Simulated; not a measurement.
Consider the redistribution: `C=[C](Cl)[AlH][SiH3]` + `CO[SiH2]OC` → `CO[SiH2]O[SiH3]` + `C=[C](Cl)[AlH][CH3]`.

Program: an electronic-structure code. Geometries: PBE0-D4/def2-TZVP. ΔE: electronic, gas phase. CCSD(T)/CBS is the MP2 limit (def2-TZVPP, def2-QZVPP) plus CCSD(T) − MP2 in def2-TZVPP, frozen cores. Functionals use def2-TZVPP. B3LYP here is the variant with VWN-RPA as its local correlation; programs differ in this. One conformer a species, not always the lowest.

```tsv
level	ΔE (kcal/mol)	difference from CCSD(T)/CBS
PBE-D4	-40.0	7.2
r2SCAN-D4	-45.8	1.4
PBE0-D4	-42.3	4.9
B3LYP-D4	-45.7	1.5
B2PLYP	-47.3	-0.1
PBE	-39.9	7.3
r2SCAN	-45.7	1.5
CCSD/def2-TZVPP	-46.7	0.5
CCSD(T)/def2-TZVPP	-46.0	1.2
MP2/def2-QZVPP	-50.7	-3.5
CCSD(T)/CBS	-47.2	0
```

Largest T1 diagnostic among the species: 0.012.

From PBE to PBE0 (25 % exact exchange), in def2-TZVPP and without D4, ΔE moves by −2.3 kcal/mol.

CCSD(T)/CBS has its own doubt, a few kJ/mol and more with outer-core shells, so smaller differences from it don't rank the levels.

Wall times of runs on species here (11 to 13 atoms): PBE-D4/def2-TZVPP single point (4 runs), 2.4 to 3 s each; PBE0-D4/def2-TZVP vibrational analysis (2 runs), 3.3 to 3.4 min each. They ran on 4 threads of various Arm Neoverse and Intel Xeon processors. The hosts were shared, so the times are rough. The program was a development build.
